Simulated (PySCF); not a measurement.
Spinor energies of Am⁸³⁺ (americium, charge +83)

Start: [Ne] 3s2. Calculated with PySCF 2.14 in an uncontracted even-tempered set (17 s from 36 bohr⁻², ratio 2.4; 15 p from 46 bohr⁻², ratio 2.4; 4 d from 150 bohr⁻², ratio 2.6; 4 f from 220 bohr⁻², ratio 2.6): generalised Hartree-Fock with the X2C-1e Hamiltonian and a Gaussian nucleus; one run each with spin-orbit coupling (SO) switched off, then screened by Boettger's factors.

```json
{"spinor shell": "1s1/2", "electrons": "2", "ε, spin-free (eV)": "-134328.9", "ε, screened SO (eV)": "-134257.2", "weight of nominal j (screened SO)": "1.000", "rms radius, screened SO (bohr)": "0.0145"}
{"spinor shell": "2s1/2", "electrons": "2", "ε, spin-free (eV)": "-32056.4", "ε, screened SO (eV)": "-32038.4", "weight of nominal j (screened SO)": "1.000", "rms radius, screened SO (bohr)": "0.0581"}
{"spinor shell": "2p1/2", "electrons": "2", "ε, spin-free (eV)": "-27848.1", "ε, screened SO (eV)": "-31283.2", "weight of nominal j (screened SO)": "1.000", "rms radius, screened SO (bohr)": "0.0485"}
{"spinor shell": "3s1/2", "electrons": "2", "ε, spin-free (eV)": "-13023.6", "ε, screened SO (eV)": "-13020.4", "weight of nominal j (screened SO)": "1.000", "rms radius, screened SO (bohr)": "0.140"}
```

Task: Where does 2p3/2 lie, and what is the 2p spin-orbit splitting (screened SO)?

Result: At -26670.3 eV, 4613.0 eV above 2p1/2.

```
   quantity     spin-free   screened SO
E (hartree)  -20462.77758  -20544.76345
        M_J             0             0
       ⟨J²⟩         0.000         0.000
       ⟨L²⟩         0.000         0.113
       ⟨S²⟩         0.000         0.113
```

Breit and QED terms are absent; they matter most for the inner s and p1/2 levels.

Densities and radii are taken from the X2C orbitals without a picture-change correction, which distorts them close to the nucleus.

Without spin-orbit coupling the j labels of p, d and f shells carry no meaning; the spin-free column gives the mean over the occupied spinors of each nl shell.
